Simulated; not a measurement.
The first iterations of a band of BrH3SSi2 (7 atoms, charge 0, multiplicity 1).

These are results of RKS B3LYP-D4/def2-SVP, not measurements.

- movable images: 9
- climbing image: yes
- spring: 5.0 eV/Å²
- optimiser: quadratic models (default)
- start path: through a guess of the saddle point
- force threshold: 0.05 eV/Å
- iteration limit: 60
- end points: relaxed

First end point:

```xyz
7
Properties=species:S:1:pos:R:3
Br -2.670 1.027 -0.251
Si -0.612 0.344 -0.799
Si 0.894 -0.212 0.784
S -0.139 -1.729 -0.421
H -0.308 0.835 -2.164
H 0.531 -0.195 2.225
H 2.365 -0.138 0.580
```

Last end point:

```xyz
7
Properties=species:S:1:pos:R:3
Br -2.613 0.419 -0.427
Si -0.382 0.655 -0.402
Si 1.070 0.504 1.422
S 0.545 -1.426 -0.096
H 0.012 1.017 -1.794
H -0.149 0.027 2.210
H 1.579 -1.265 -0.958
```

| iteration | highest image above the first end (eV) | largest band force component (eV/Å) |
| --- | --- | --- |
| 1 | 3.278 | 4.407 |
| 2 | 2.166 | 1.364 |

Problem. Does the band converge within its limit, and where does its top end?

Solution. The run converged. It ended after 8 iterations with the highest image 1.847 eV above the first end. A vibrational analysis at the climbing image gives one clearly imaginary mode, 893i cm⁻¹: a first-order saddle point. The orbitals stay closed-shell, which can raise the energy where a bond breaks towards radicals; this wasn't checked here.

The run took 2.1 min on 2 threads of Intel(R) Xeon(R) 6975P-C (Granite Rapids) (shared host), peak memory 0.26 GiB.
